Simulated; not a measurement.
Task: The protactinium ion Pa+ is in [Rn] 5f4. Calculated with a radial shooting solver on a logarithmic mesh with Libxc functionals: non-relativistic Kohn-Sham, PBE, spin-polarised, spherical densities, point nucleus. Open shells are filled with parallel spins first. One electron is removed from 5d, 6s, 5f, 6p in turn, with full relaxation. Which removal costs least, and what does each cost?

Result: 5f 11.501 eV; 6p 24.540 eV; 6s 37.044 eV; 5d 99.660 eV. The 5f electron leaves first.

Cost: 5 timed runs behind this needed 0.19 to 0.22 s of wall time each (median 0.21 s), on one thread (processor not recorded).
